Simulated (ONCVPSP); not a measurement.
**PBE ONCV dataset for iron (Fe), fully relativistic all-electron reference.**

Fe (Z = 26), optimised norm-conserving Vanderbilt (ONCV), made with ONCVPSP 4.0.1 (PBE, fully relativistic). Core [Ne] 3s2, reference 3p6 3d6 (charge +2). Waves: s scattering state at 0.19 Ha: rc 1.10 bohr, ncon 4, nbas 9, qcut 6.2 1/bohr, 2 projectors, debl 2.5 Ha; 3p: rc 1.00 bohr, ncon 5, nbas 8, qcut 17.4 1/bohr, 3 projectors, debl 3.5 Ha; 3d: rc 0.95 bohr, ncon 4, nbas 8, qcut 17.8 1/bohr, 3 projectors, debl 3 Ha. Local part: polynomial inside 0.65 bohr (lpopt 5, dvloc0 1 Ha). Core correction: polynomial model core, fcfact 0.7.

Open shells are filled in proportion to 2j + 1.

All-electron outer shells of the reference configuration (PBE, scalar-relativistic, ld1.x):

```tsv
shell	level (eV)	outermost node (bohr)	outermost maximum (bohr)
3p	-78.51	0.30	0.72
3d	-25.72	–	0.71
```

Problem. Does the generator finish with these settings?

Solution. No. ONCVPSP 4.0.1 stopped with "ERROR pspot: first pseudo wave function has node, program will stop": the optimised pseudo-wave of the first projector has a node, so the radial equation cannot be inverted for a potential. It happened in the s channel.

The ONCVPSP run behind this lasted 0.46 s of wall time on one thread (processor not recorded).
